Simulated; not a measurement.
The numbers below are computed, except where a source is named.
Species: Am4+. Configuration: [Rn] 5f5 (the NIST ground configuration). Level of theory: scalar-relativistic Kohn-Sham, LDA (Slater exchange, Perdew-Wang correlation), spin-polarised, spherical densities, finite nucleus; open shells are filled with parallel spins first (spin-orbit coupling, left out, can overturn this in heavy ions); Fermi nuclear charge, rms radius 5.9048 fm (a radial shooting solver on a logarithmic mesh with Libxc functionals).

Normalised radial functions P(r) = r R(r), r in bohr:

r,5d up,6s up
0.002259,0.0003,0.1186
0.003508,0.0009,0.1375
0.005447,0.0027,0.1410
0.008458,0.0084,0.1107
0.01303,0.0245,0.0292
0.02023,0.0684,-0.1025
0.03141,0.1702,-0.2077
0.04838,0.3456,-0.1326
0.07512,0.5102,0.1655
0.1166,0.3443,0.2678
0.1811,-0.3394,-0.2095
0.279,-0.7133,-0.3222
0.4332,0.2040,0.4680
0.6726,1.2488,0.2232
1.036,0.9474,-0.9058
1.609,0.2493,-0.8393
2.498,0.0198,-0.2102
3.878,0.0003,-0.0123

5d up: eigenvalue -157.12 eV, 2 radial nodes at r = 0.149, 0.405 bohr, <r> = 0.820 bohr, 90 % of the charge inside 1.19 bohr. 6s up: eigenvalue -93.616 eV, 5 radial nodes at r = 0.0145, 0.0601, 0.155, 0.339, 0.730 bohr, <r> = 1.34 bohr, 90 % of the charge inside 1.90 bohr.

The calculation behind this took 0.31 s of wall time on one thread (processor not recorded).
